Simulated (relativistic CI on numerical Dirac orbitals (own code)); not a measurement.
## Electric-dipole lines of Ts⁶⁺

Method of calculation: Dirac-Coulomb-Breit CI, KLI orbitals optimised for each configuration, model QED (radiative potential, 1s self-energy scaled to tabulated hydrogen-like ionisation energies up to Z = 110 and extrapolated), unscaled Slater integrals (own radial code, finite nucleus).

Configuration list (outside the closed core [Rn] 5f14): 6d10.7s, 6d9.7s2, 6d10.7p, 6d10.7d, 6d9.7s.6f, 6d9.7s.7p, 6d10.7f, 6d10.6f, 6d10.8s, 6d9.7s.6g, 6d10.8p. Double excitations out of closed p, d and f shells are left out; levels of such configurations are missing from the list, as are those of other unlisted configurations, and high levels can miss mixing partners.

```csv
λ vac (Å),Lower,Upper,A (s⁻¹),log gf,S velocity/length
189.22,6d10.7s 2S_1/2 [1],6d9.7s.6f 2P°_3/2 [76],1.10e+12,1.37,0.57
189.22,6d10.7s 2S_1/2 [1],6d9.7s.6f 2P°_1/2 [75],1.10e+12,1.07,0.55
234.84,6d10.7s 2S_1/2 [1],6d9.7s.6f 4D°_3/2 [57],3.57e+10,0.07,0.53
236.13,6d10.7s 2S_1/2 [1],6d9.7s.6f 4D°_1/2 [56],3.67e+10,-0.21,0.42
253.40,6d10.7s 2S_1/2 [1],6d10.8p 2P°_1/2 [39],1.07e+10,-0.69,0.82
324.69,6d10.7s 2S_1/2 [1],6d9.7s.7p 2P°_3/2 [20],1.34e+10,-0.07,0.52
338.85,6d10.7s 2S_1/2 [1],6d9.7s.7p 2P°_1/2 [18],1.89e+10,-0.19,0.64
343.16,6d10.7s 2S_1/2 [1],6d9.7s.7p 4P°_3/2 [17],9.77e+09,-0.16,0.61
369.10,6d9.7s2 2D_5/2 [2],6d9.7s.7p 2F°_7/2 [27],4.08e+09,-0.18,0.66
406.50,6d10.7p 2P°_1/2 [3],6d10.8s 2S_1/2 [29],6.53e+09,-0.49,0.81
412.79,6d9.7s2 2D_3/2 [4],6d9.7s.7p 2D°_3/2 [33],4.07e+10,0.62,0.77
412.84,6d10.7p 2P°_1/2 [3],6d10.7d 2D_3/2 [28],2.40e+10,0.39,0.90
414.91,6d9.7s2 2D_5/2 [2],6d9.7s.7p 2D°_5/2 [21],3.71e+10,0.76,0.78
418.99,6d9.7s2 2D_3/2 [4],6d9.7s.7p 2F°_5/2 [31],3.37e+10,0.73,0.81
424.37,6d10.7s 2S_1/2 [1],6d9.7s.7p 2P°_3/2 [13],8.76e+09,-0.02,0.41
425.35,6d10.7s 2S_1/2 [1],6d9.7s.7p 4D°_1/2 [12],6.38e+09,-0.46,0.22
425.68,6d9.7s2 2D_5/2 [2],6d9.7s.7p 2P°_3/2 [20],3.42e+10,0.57,0.85
425.90,6d9.7s2 2D_3/2 [4],6d9.7s.7p 2P°_1/2 [30],3.54e+10,0.28,0.84
428.89,6d9.7s.6f 4H°_7/2 [59],6d9.7s.6g 4I_9/2 [102],5.91e+09,0.21,0.65
429.81,6d9.7s.6f 4H°_13/2 [36],6d9.7s.6g 4I_15/2 [79],6.33e+09,0.45,0.62
429.82,6d9.7s2 2D_5/2 [2],6d9.7s.7p 2F°_7/2 [19],3.19e+10,0.85,0.85
430.70,6d9.7s.6f 4H°_11/2 [38],6d9.7s.6g 4I_13/2 [81],5.31e+09,0.32,0.66
434.24,6d9.7s.6f 2H°_11/2 [64],6d9.7s.6g 2I_13/2 [108],6.13e+09,0.39,0.63
437.71,6d9.7s.6f 2G°_9/2 [49],6d9.7s.6g 2I_11/2 [94],4.33e+09,0.17,0.67
440.02,6d9.7s.6f 2G°_7/2 [51],6d9.7s.6g 2G_9/2 [96],4.73e+09,0.14,0.66
442.87,6d9.7s.6f 2H°_11/2 [50],6d9.7s.6g 2I_13/2 [92],4.87e+09,0.30,0.66
444.70,6d9.7s.6f 4G°_11/2 [46],6d9.7s.6g 4H_13/2 [85],4.67e+09,0.29,0.67
447.99,6d10.7s 2S_1/2 [1],6d10.7p 2P°_3/2 [10],7.26e+09,-0.06,0.59
453.56,6d9.7s.6f 2G°_9/2 [54],6d9.7s.6g 2H_11/2 [97],4.10e+09,0.18,0.70
459.24,6d9.7s2 2D_3/2 [4],6d9.7s.7p 4D°_5/2 [26],2.28e+09,-0.36,0.89
462.71,6d9.7s2 2D_5/2 [2],6d9.7s.7p 2D°_5/2 [15],2.26e+09,-0.36,0.88
719.28,6d10.7p 2P°_3/2 [10],6d10.7d 2D_5/2 [32],9.92e+09,0.66,0.94
753.21,6d10.7d 2D_3/2 [28],6d10.7f 2F°_5/2 [73],7.75e+09,0.60,1.00
755.97,6d10.7p 2P°_3/2 [10],6d10.8s 2S_1/2 [29],8.25e+09,0.15,0.87
778.19,6d10.7p 2P°_3/2 [10],6d10.7d 2D_3/2 [28],1.37e+09,-0.30,0.93
810.44,6d10.7d 2D_5/2 [32],6d10.7f 2F°_7/2 [74],8.07e+09,0.80,0.97
880.46,6d9.7s2 2D_3/2 [4],6d9.7s.7p 2P°_3/2 [13],8.72e+08,-0.39,0.46
884.65,6d9.7s2 2D_3/2 [4],6d9.7s.7p 4D°_1/2 [12],1.32e+09,-0.51,0.61
929.34,6d9.7s2 2D_5/2 [2],6d9.7s.7p 2P°_3/2 [8],1.23e+09,-0.19,0.76
931.19,6d9.7s2 2D_3/2 [4],6d9.7s.7p 2F°_5/2 [11],1.15e+09,-0.05,0.68
933.52,6d9.7s2 2D_5/2 [2],6d9.7s.7p 2F°_5/2 [7],8.61e+08,-0.17,0.55
970.40,6d9.7s2 2D_5/2 [2],6d9.7s.7p 4F°_7/2 [6],1.05e+09,0.08,0.75
1239.5,6d10.8s 2S_1/2 [29],6d10.8p 2P°_3/2 [58],2.43e+09,0.35,1.00
1352.6,6d10.7d 2D_5/2 [32],6d10.8p 2P°_3/2 [58],1.64e+09,0.26,1.02
2330.3,6d10.7d 2D_3/2 [28],6d10.8p 2P°_1/2 [39],5.99e+08,-0.01,0.74
```

Terms are leading LS components. Brackets give the number of a level in order of energy, since labels repeat. The list gives strong lines, with weight on those to low levels. Levels whose partners in the same complex of configurations lie outside the list can be far off, and so can their lines. Rates are taken at the computed energies, electric ones in the length gauge. A velocity-to-length ratio far from 1 marks an uncertain rate.

At this charge configurations can still be misplaced by up to about 7 % of their energy. Levels and lines within the n = 5 or 6 shells can be off by up to 10 % or somewhat more, and those that change n by about 2 %, since core polarisation is missing.

LS names give the leading component of a level, which can be under half, so a name can repeat, a term be missing and a line seem to break the LS rules.

Run time: the calculation behind this took 1.4 s (wall time) on one thread of Arm Neoverse V2. The host was shared, so the time is rough.
